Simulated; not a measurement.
A set of 12 reactions (ligand exchange), with CCSD(T)/CBS values in kJ/mol:

```tsv
reaction	ΔE
`C=C[SiH](F)N[SiH2]F` + `S[SiH2]Cl` → `C=C[SiH](F)S[SiH2]Cl` + `N[SiH2]F`	1.9
`B[CH2][SnH2][Cl]` + H₂Se → `[Cl][SnH2][SeH]` + `BC`	-63.3
`FB(S)O[SiH3]` + NH₃ → `NB(F)S` + `O[SiH3]`	24.5
`BO[SiH2][GeH2][F]` + `F[SiH2]N[SiH3]` → `BN([SiH3])[SiH2]F` + `O[SiH2][GeH2][F]`	15.2
`C[SiH](O)Cl` + `OC=S` → `C[SiH](Cl)OC=S` + H₂O	5.1
`[GaH2][Br]` + HCl → `[Cl][GaH2]` + HBr	11.1
`[NH2][Ga]([F])[F]` + HCl → `[NH2][Ga]([F])[Cl]` + H–F	-39.0
`CC([SiH3])=S` + `O[AsH2]` → `O[AsH][SiH3]` + `CC=S`	-29.4
`[OH][Sn]([F])([Cl])[Br]` + CH₃OH → `C[O][Sn]([OH])([F])[Cl]` + HBr	73.7
`C[SiH](O)O[SiH3]` + `BN` → `BN[SiH3]` + `C[SiH](O)O`	66.2
`CO[SiH]([SiH3])S` + HCl → `CO[SiH]([SiH3])Cl` + H₂S	-37.5
`O[SiH2]/C=C\[SiH](O)O` + `O[SiH](Cl)Cl` → `O[SiH2]O[SiH](Cl)Cl` + `C=C[SiH](O)O`	-128.0
```

Isolated molecules relaxed with PBE0-D4/def2-TZVP; ΔE leaves out vibrations. CCSD(T)/CBS adds triple-zeta CCSD(T) − MP2 to the extrapolated MP2 energy (def2 sets, frozen cores). This one scheme is used for every species. Functionals use def2-TZVPP. B3LYP here is the variant with VWN-RPA as its local correlation; programs differ in this. def2 core potentials past Kr. For As, Br, Ga, Ge, Se, Sn outer-core shells are correlated without core-valence functions, which leaves a few kJ/mol of doubt a bond. Scalar relativity is left out up to krypton. Each species was taken in one conformer, which may not be the lowest.

Question: Give the mean, mean absolute and largest difference (level minus CCSD(T)/CBS, kJ/mol) for: PBE-D4, r2SCAN-D4, B3LYP-D4, ωB97X-V, PBE, r2SCAN, PBE0, HF/def2-TZVPP, MP2/def2-TZVPP, SCS-MP2/def2-TZVPP, CCSD(T)/def2-TZVPP, MP2/def2-QZVPP, SCS-MP2/def2-QZVPP, MP2/CBS(def2). (Best estimate.)

Answer: The calculation gave: 
| level | mean | mean absolute | largest |
| --- | --- | --- | --- |
| PBE-D4 | 0.9 | 6.1 | 21.5 |
| r2SCAN-D4 | 0.9 | 3.4 | 8.2 |
| B3LYP-D4 | 1.0 | 2.9 | -6.3 |
| ωB97X-V | 0.6 | 2.8 | 7.8 |
| PBE | 1.0 | 6.6 | 19.1 |
| r2SCAN | 0.9 | 3.6 | 10.0 |
| PBE0 | 0.6 | 5.3 | 11.2 |
| HF/def2-TZVPP | 0.7 | 11.5 | -27.0 |
| MP2/def2-TZVPP | 0.6 | 1.8 | 5.8 |
| SCS-MP2/def2-TZVPP | 1.1 | 3.3 | 8.3 |
| CCSD(T)/def2-TZVPP | 1.5 | 2.5 | 7.1 |
| MP2/def2-QZVPP | -0.1 | 1.3 | -4.2 |
| SCS-MP2/def2-QZVPP | 0.4 | 2.6 | -6.6 |
| MP2/CBS(def2) | -0.8 | 2.0 | -6.3 |

The largest T1 diagnostic in the set is 0.018, for `OC=S` (customary mark 0.02).

CCSD(T)/CBS is a level of theory with its own doubt, and the functionals carry their triple-zeta basis error, so these figures describe this set and don't rank the functionals.

Wall times of runs on species here (2 to 15 atoms): PBE-D4/def2-TZVPP single point (45 runs), 0.2 to 14 s each on 2 to 4 threads, plus one NVIDIA H100 GPU for 6 of the runs; B3LYP-D4/def2-TZVPP single point (45 runs), 0.25 to 20 s each on 2 to 4 threads, plus one NVIDIA H100 GPU for 6 of the runs; CCSD(T)/def2-TZVPP single point (45 runs), 0.25 s to 7.9 min each on 2 to 4 threads, plus one NVIDIA H100 GPU for 9 of the runs; PBE0-D4/def2-TZVP vibrational analysis (32 runs), 0.8 s to 10 min each on 2 to 4 threads, plus one NVIDIA H100 GPU for one of the runs. They ran on various AMD EPYC, Arm Neoverse and Intel Xeon processors (where recorded). Some hosts and some GPUs were shared, so the times are rough. The program was a development build.
